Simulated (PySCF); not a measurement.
Species: C4H9BFP.
Atom-mapped SMILES: `[BH3-:1][P@H+:2]1[CH2:3][CH:4]=[C:5]([F:6])[CH2:7]1` (hydrogens: H8, H9, H10 on B1; H11 on P2; H12, H13 on C3; H14 on C4; H15, H16 on C7)

Structure used (PBE0-D3(BJ)/def2-SVP), in Å, numbered top down from 1:
```
atom  x, y, z in Å
B1     2.3104   -0.5603   -0.4381
P2     0.4460   -0.2412   -0.6517
C3    -0.7394   -1.1940    0.4032
C4    -1.7910   -0.1977    0.7913
C5    -1.5164    1.0762    0.4970
F6    -2.3130    2.0919    0.8027
C7    -0.2268    1.4117   -0.1827
H8     2.4665   -0.3210    0.7541
H9     2.8736    0.2272   -1.1823
H10    2.4675   -1.7364   -0.7297
H11   -0.1145   -0.4125   -1.9440
H12   -1.1346   -2.0607   -0.1495
H13   -0.1898   -1.5907    1.2744
H14   -2.7028   -0.4853    1.3189
H15    0.4753    1.9204    0.4997
H16   -0.3701    2.0640   -1.0577
```

Computed with PySCF at PBE0/pcSseg-1 and PBE0/def2-SVPD, non-relativistic, on one gas-phase PBE0-D3(BJ)/def2-SVP geometry that isn't relaxed in the solvent. The solvent is an IEF-PCM continuum (cavity from Bondi-type radii × 1.2). Only the electrostatic response of the medium enters.

Gas phase at PBE0/pcSseg-1: HOMO -7.70 eV, LUMO -0.23 eV, dipole 3.69 D.

Q: What does the continuum do to the energy, the frontier levels and the dipole at PBE0/pcSseg-1 in tetrahydrofuran and water?

A: 
```csv
solvent,ε,E(solvent) − E(gas) (kJ/mol),polarisation term (kJ/mol),distortion of the solute (kJ/mol),HOMO (eV),LUMO (eV),dipole (D)
tetrahydrofuran,7.426,-26.94,-31.58,4.64,-7.33,0.16,4.66
water,78.36,-32.99,-40.04,7.05,-7.26,0.23,4.88
```

The polarisation term is half the interaction of the solute with the surface charges that it induces; the rest is the cost of distorting the solute's density. The sum is the electrostatic part of solvation alone. From tetrahydrofuran to water the lowering changes by a factor 1.22, Onsager's factor (ε − 1)/(2ε + 1) by 1.21 and ε itself by 10.6.

Q: Which radius a makes the point-dipole formula ΔE = −[(ε − 1)/(2ε + 1)]·μ²/a³ give the value in water, with the gas-phase dipole?

A: μ = 1.452 au and |ΔE| = 0.01257 Eh give a = 2.30 Å; the farthest nucleus lies 3.22 Å from the centroid of the nuclei, so such a sphere wouldn't even hold the nuclei. The formula assumes a rigid point dipole at the centre of a sphere.

Q: Give the dipole vector in the frame of the coordinates (D, pointing from negative to positive charge), gas and water.

A: Gas (-3.67, 0.01, -0.35), solvent (-4.84, -0.01, -0.64). Its length changes by +32 % and its direction by 2°.

Q: Which Mulliken charges (PBE0/pcSseg-1) respond most in tetrahydrofuran (means over atoms taken as equivalent)?

A: 
```csv
atoms,environment,gas (e),solvent (e),change
P2,"phosphorus bonded to B, 2 C and H",+0.339,+0.383,+0.044
B1,four-coordinate boron,-0.214,-0.257,-0.043
H11,P–H hydrogen,+0.092,+0.118,+0.026
H8/H9/H10,B–H hydrogen,-0.022,-0.041,-0.019
H16,methylene hydrogen,+0.183,+0.197,+0.014
H12,methylene hydrogen,+0.175,+0.189,+0.014
F6,vinyl fluorine,-0.254,-0.266,-0.012
C5,vinylic C–F carbon,+0.253,+0.242,-0.011
H14,vinylic hydrogen,+0.130,+0.139,+0.009
H15,methylene hydrogen,+0.199,+0.205,+0.006
C7,sp3 carbon bound to phosphorus,-0.443,-0.438,+0.005
C4,alkene CH carbon,-0.193,-0.197,-0.004
```

Q: Which Mayer bond orders change most in tetrahydrofuran?

A: 
| bond | length (Å) | gas | solvent | change |
| --- | --- | --- | --- | --- |
| B1–P2 | 1.904 | 0.866 | 0.886 | +0.020 |
| B1–H8 | 1.226 | 0.904 | 0.919 | +0.015 |
| C5–F6 | 1.327 | 0.963 | 0.949 | -0.014 |
| P2–C3 | 1.851 | 0.935 | 0.946 | +0.011 |
| C7–P2 | 1.845 | 0.927 | 0.938 | +0.011 |
| B1–H10 | 1.222 | 0.934 | 0.943 | +0.009 |
| B1–H9 | 1.221 | 0.938 | 0.946 | +0.008 |
| C7–H16 | 1.101 | 0.917 | 0.911 | -0.006 |

Q: How do the nuclear quadrupole coupling constants eQVzz/h respond in tetrahydrofuran?

A: 
```csv
nucleus,Q (barn),gas (MHz),solvent (MHz),η gas,η solvent
11B at B1,0.04059,1.69,1.45,0.05,0.04
```

Gas phase at PBE0/def2-SVPD: HOMO -7.72 eV, LUMO -0.33 eV, dipole 3.65 D.

Q: What does the continuum do to the energy, the frontier levels and the dipole at PBE0/def2-SVPD in tetrahydrofuran?

A: 
| solvent | ε | E(solvent) − E(gas) (kJ/mol) | polarisation term (kJ/mol) | distortion of the solute (kJ/mol) | HOMO (eV) | LUMO (eV) | dipole (D) |
| --- | --- | --- | --- | --- | --- | --- | --- |
| tetrahydrofuran | 7.426 | -26.53 | -31.45 | 4.92 | -7.35 | 0.06 | 4.66 |

Q: How does the static polarisability (PBE0/def2-SVPD, frozen core, with the continuum's full static response) change?

A: 
```json
{"medium": "gas", "isotropic (au)": "88.5", "principal values (au)": "71.4, 90.4, 103.6", "⟨r²⟩ of the electrons (bohr²)": "1011.1"}
{"medium": "tetrahydrofuran", "isotropic (au)": "115.0", "principal values (au)": "95.4, 121.1, 128.7", "⟨r²⟩ of the electrons (bohr²)": "1013.5"}
```

The isotropic value in tetrahydrofuran is 1.30 times the gas-phase one; no cavity-field correction is applied. ⟨r²⟩ is taken about the centre of nuclear charge.

Wall times with 16 atoms in the input: PBE0/pcSseg-1 NMR shielding (3 runs), 30 to 37 s each; TDDFT PBE0/def2-SVPD (2 runs), 46 s to 6.9 min each. They ran on one thread of Intel Xeon Platinum 8259CL. This isn't a like-for-like benchmark. The hosts were shared with other jobs.
